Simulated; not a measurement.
Ac4+, 85 electrons, occupied as [Hg] 6p5. Method: scalar-relativistic Kohn-Sham, SOGGA, spin-polarised, spherical densities, point nucleus; open shells are filled with parallel spins first (spin-orbit coupling, left out, can overturn this in heavy ions); computed with a radial shooting solver on a logarithmic mesh with Libxc functionals. Some entries of the table are withheld. Estimate them.

orbital,occ.,eigenvalue (hartree),r(max) (bohr)
1s up,1,-3936.769,0.008605
1s down,1,-3936.767,0.008605
2s up,1,-727.8243,0.05077
2s down,1,-727.8236,0.05077
2p up,3,-611.1722,0.04303
2p down,3,-611.1711,0.04303
3s up,1,-182.4646,0.1435
3s down,1,-182.4637,0.1435
3p up,3,-149.8141,0.1455
3p down,3,-149.8131,0.1455
3d up,5,-120.1033,0.1188
3d down,5,-120.1024,0.1188
4s up,1,-46.30114,0.3203
4s down,1,-46.29969,0.3203
4p up,3,-35.62624,0.3409
4p down,3,-35.62469,0.3409
4d up,5,-24.41569,0.3446
4d down,5,-24.41399,0.3446
4f up,7,-12.35176,0.3019
4f down,7,-12.34996,0.3019
5s up,1,-10.94728,0.6735
5s down,1,-10.94349,0.6735
5p up,3,-7.72256,0.7483
5p down,3,-7.71871,0.7484
5d up,5,-4.22758,0.8564
5d down,5,-4.22110,0.8562
6s up,1,-2.74020,1.452
6s down,1,-2.71316,1.448
6p up,3,(1),1.713
6p down,2,(2),1.710
5f up,0,-1.21270,(3)
5f down,0,-1.19169,(4)
6d up,0,-1.12506,2.250
6d down,0,-1.10038,2.262
7s up,0,(5),3.095
7s down,0,(6),3.109
7p up,0,-0.80581,3.687

Answer. 
(1) 6p up eigenvalue (hartree): -1.94258
(2) 6p down eigenvalue (hartree): -1.91193
(3) 5f up r(max) (bohr): 1.218
(4) 5f down r(max) (bohr): 1.207
(5) 7s up eigenvalue (hartree): -1.04069
(6) 7s down eigenvalue (hartree): -1.02761

Time and hardware: the run behind this took 0.49 s (wall time) on one thread (processor not recorded).
